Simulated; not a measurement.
Reactions of C2H7BrGe, SMILES `[CH3][GeH]([CH3])[Br]`.

Isolated molecules relaxed with PBE0-D4/def2-TZVP; ΔE leaves out vibrations. CCSD(T)/CBS adds triple-zeta CCSD(T) − MP2 to the extrapolated MP2 energy (def2 sets, frozen cores). This one scheme is used for every species, atoms too. DFT in def2-TZVPP. Open shells (•) are unrestricted, without spin–orbit coupling. Spin–orbit coupling would lower the free atoms: clearly for Br. Elements past krypton have def2 core potentials. Bonds to Br, Ge, Te are less sure, by a few kJ/mol each and by 10 to 20 or more in all where they break to atoms, as the def2 sets lack core-valence functions. Scalar relativity is left out up to krypton. Each species was taken in one conformer, which may not be the lowest.

```tsv
reaction	ωB97X-V (kcal/mol)	PBE0-D4 (kcal/mol)	CCSD(T)/CBS(def2) (kcal/mol)
`[CH3][GeH]([CH3])[Br]` → Br• + `[CH3][GeH][CH3]`•	94.6	93.2	96.7
`[CH3][GeH]([CH3])[Br]` + H₂ → `[CH3][GeH2][Br]` + CH₄	-7.4	-7.4	-6.3
`[CH3][GeH]([CH3])[Br]` + BH₃ → `[BH2][GeH]([CH3])[CH3]` + HBr	27.0	25.7	26.1
`[CH3][GeH]([CH3])[Br]` + `BO[SiH2]S` → `BO[SiH2]SC` + `[CH3][GeH2][Br]`	11.9	11.7	12.8
`[CH3][GeH]([CH3])[Br]` → `C[CH]([GeH3])Br`	44.7	45.3	44.3
`[CH3][GeH]([CH3])[Br]` + CH₄ → `[CH3][GeH]([CH3])[CH3]` + HBr	28.1	28.3	27.5
`[CH3][GeH]([CH3])[Br]` → `[GeH3][CH2]CBr`	43.9	44.1	43.8
`[CH3][GeH]([CH3])[Br]` + `O[SiH2][TeH]` → `C[Te][SiH2]O` + `[CH3][GeH2][Br]`	9.9	9.9	9.3
`[CH3][GeH]([CH3])[Br]` + `CCOC(F)F` → `[CH3][Ge]([CH3])([CH3])[Br]` + `COC(F)F`	-5.8	-6.1	-6.7
`[CH3][GeH]([CH3])[Br]` → `[CH3][GeH2][Br]` + `[CH2]` (triplet)	115.6	112.6	114.0
```

Largest T1 diagnostic: 0.013, for `BO[SiH2]S`.

Wall times of runs on species here (2 to 14 atoms): PBE0-D4/def2-TZVPP single point (19 runs), 0.05 to 7 s each on 2 to 4 threads, plus one NVIDIA H100 GPU for one of the runs; PBE0-D4/def2-TZVP vibrational analysis (13 runs), 0.15 s to 3.2 min each on 2 to 4 threads, plus one NVIDIA H100 GPU for 2 of the runs. They ran on various AMD EPYC, Arm Neoverse and Intel Xeon processors (where recorded). Some hosts and some GPUs were shared, and the program was a development build.
